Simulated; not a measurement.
A set of 12 reactions (ligand exchange), with CCSD(T)/CBS values in kJ/mol:

| reaction | ΔE |
| --- | --- |
| `BCCI` + `BN` → `BNB` + `CCI` | -103.0 |
| `B[SiH2]C#N` + `[SiH3]C[AsH2]` → `B[AsH]C[SiH3]` + `N#C[SiH3]` | -46.1 |
| `BC(F)[SiH2]F` + `O[SiH]([SiH3])Cl` → `BO[SiH]([SiH3])Cl` + `FC[SiH2]F` | -115.5 |
| `[Cl][GeH2][SiH2]Br` + H–F → `[F][GeH2][Cl]` + `[SiH3]Br` | -41.0 |
| `BC([SiH3])OC` + `B[SiH2]N` → `B[SiH2]N[SiH3]` + `BCOC` | -59.3 |
| `[AlH2][SiH2]P` + `C1N[SiH2]1` → `[AlH2][N]1C[SiH2]1` + `[SiH3]P` | -112.5 |
| `[NH2][Al]([SiH3])[SiH2]O` + `F[SiH](F)S` → `F[SiH](F)S[SiH3]` + `[NH2][AlH][SiH2]O` | -52.5 |
| `[SiH3][O][GeH2][O][SiH3]` + `C=CCN` → `C=CCN[SiH3]` + `[OH][GeH2][O][SiH3]` | 49.6 |
| `O[BH][SnH2][F]` + `[NH2][GaH2]` → `OB[NH][GaH2]` + `[F][SnH3]` | -89.8 |
| `COBF` + `N=C=O` → `O=C=NBF` + CH₃OH | 39.3 |
| `[OH][Hf]([F])([F])[F]` + CH₃NH₂ → `C[NH][Hf]([F])([F])[F]` + H₂O | 64.2 |
| `[F][Al]([SiH3])[SH]` + `[NH2][SnH3]` → `[SiH3][NH][SnH3]` + `[F][AlH][SH]` | -49.6 |

Isolated molecules relaxed with PBE0-D4/def2-TZVP; ΔE leaves out vibrations. CCSD(T)/CBS is the MP2 limit (def2-TZVPP, def2-QZVPP) plus CCSD(T) − MP2 in def2-TZVPP, frozen cores. This one scheme is used for every species. DFT in def2-TZVPP. B3LYP here is the variant with VWN-RPA as its local correlation; programs differ in this. def2 core potentials past Kr. For As, Br, Ga, Ge, Hf, I, Sn outer-core shells are correlated without core-valence functions, which leaves a few kJ/mol of doubt a bond. Scalar relativity is left out up to krypton. Each species was taken in one conformer, which may not be the lowest. Close contacts that the SMILES don't draw, and that count in the energies: Ga···O 2.21 Å in `OB[NH][GaH2]`.

Problem. Give the mean, mean absolute and largest difference (level minus CCSD(T)/CBS, kJ/mol) for: PBE-D4, r2SCAN-D4, ωB97M-V, B2PLYP, PBE, r2SCAN, B3LYP, MP2/def2-TZVPP, SCS-MP2/def2-TZVPP, CCSD(T)/def2-TZVPP, MP2/def2-QZVPP, HF/CBS(def2), MP2/CBS(def2), CCSD/CBS(def2). (Best estimate.)

Solution. The program gave:
```csv
level,mean,mean absolute,largest
PBE-D4,8.9,11.3,25.3
r2SCAN-D4,2.2,4.8,10.3
ωB97M-V,-1.2,4.3,-11.1
B2PLYP,-2.2,4.0,-16.9
PBE,9.1,11.4,27.8
r2SCAN,2.2,5.1,-11.1
B3LYP,0.3,5.5,-19.0
MP2/def2-TZVPP,-5.1,5.1,-12.2
SCS-MP2/def2-TZVPP,-6.2,6.9,-16.4
CCSD(T)/def2-TZVPP,-1.1,2.5,-9.5
MP2/def2-QZVPP,-4.6,4.6,-11.8
HF/CBS(def2),-11.4,18.8,-41.9
MP2/CBS(def2),-4.0,4.0,-11.8
CCSD/CBS(def2),-1.0,2.2,-6.6
```

The largest T1 diagnostic in the set is 0.018, for `N=C=O` (customary mark 0.02).

CCSD(T)/CBS is a level of theory with its own doubt, and the functionals carry their triple-zeta basis error, so these figures describe this set and don't rank the functionals.

Wall-clock times of runs on species here (2 to 14 atoms): PBE-D4/def2-TZVPP single point (48 runs), 0.2 to 4.1 s each on 2 to 8 threads; r2SCAN-D4/def2-TZVPP single point (48 runs), 0.45 to 8.5 s each on 2 to 8 threads; wB97M-V/def2-TZVPP single point (48 runs), 0.55 to 20 s each on 2 to 8 threads; MP2/def2-QZVPP single point (37 runs), 3.6 to 49 s each on 2 to 8 threads; CCSD(T)/def2-QZVPP single point (11 runs), 0.75 s to 4.3 min each on 2 to 4 threads, plus one NVIDIA H100 GPU for 2 of the runs; PBE0-D4/def2-TZVP vibrational analysis (42 runs), 0.8 s to 4.2 min each on 2 to 8 threads. They ran on various AMD EPYC, Arm Neoverse and Intel Xeon processors (where recorded). Some hosts and some GPUs were shared with other jobs. The program was a development build.
